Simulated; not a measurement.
The numbers below are computed, except where a source is named.
Cl16+, configuration 1s0.5 2p0.5 (fractional occupations, a model configuration). Code: a radial shooting solver on a logarithmic mesh with Libxc functionals. Model: Dirac Kohn-Sham, PBEsol, spin-unpolarised, spherical densities, point nucleus; open shells fill j = l - 1/2 first.

Normalised radial functions P(r) = r R(r) (large component), r in bohr:

r          1s1/2   2p1/2   2p3/2
0.005179  0.6791  0.0071  0.0062
0.006225  0.8007  0.0100  0.0088
0.007543  0.9472  0.0142  0.0128
0.009067  1.1078  0.0199  0.0182
0.0109    1.2889  0.0279  0.0259
0.01321   1.4992  0.0398  0.0373
0.01587   1.7195  0.0556  0.0526
0.01908   1.9542  0.0775  0.0739
0.02312   2.2070  0.1091  0.1048
0.02779   2.4464  0.1506  0.1454
0.0334    2.6684  0.2063  0.2002
0.04047   2.8619  0.2837  0.2766
0.04865   2.9883  0.3807  0.3725
0.05848   3.0338  0.5041  0.4948
0.07085   2.9726  0.6639  0.6536
0.08517   2.7962  0.8471  0.8361
0.1024    2.5043  1.0551  1.0438
0.124     2.0959  1.2865  1.2757
0.1491    1.6433  1.5015  1.4919
0.1792    1.1828  1.6805  1.6731
0.2172    0.7520  1.7912  1.7868
0.261     0.4293  1.7892  1.7884
0.3138    0.2110  1.6605  1.6631
0.3802    0.0830  1.3975  1.4027
0.457     0.0272  1.0625  1.0688
0.5493    0.0069  0.7106  0.7166
0.6656    0.0012  0.3959  0.4004
0.8       0.0001  0.1866  0.1893
0.9616    0.0000  0.0702  0.0715

1s1/2: eigenvalue -3868.2 eV, 0 radial nodes, <r> = 0.0877 bohr, 90 % of the charge inside 0.156 bohr. 2p1/2: eigenvalue -927.88 eV, 0 radial nodes, <r> = 0.298 bohr, 90 % of the charge inside 0.477 bohr. 2p3/2 (empty): eigenvalue -924.25 eV, 0 radial nodes, <r> = 0.299 bohr, 90 % of the charge inside 0.479 bohr.

The calculation behind this took 0.04 s on one thread (processor not recorded).
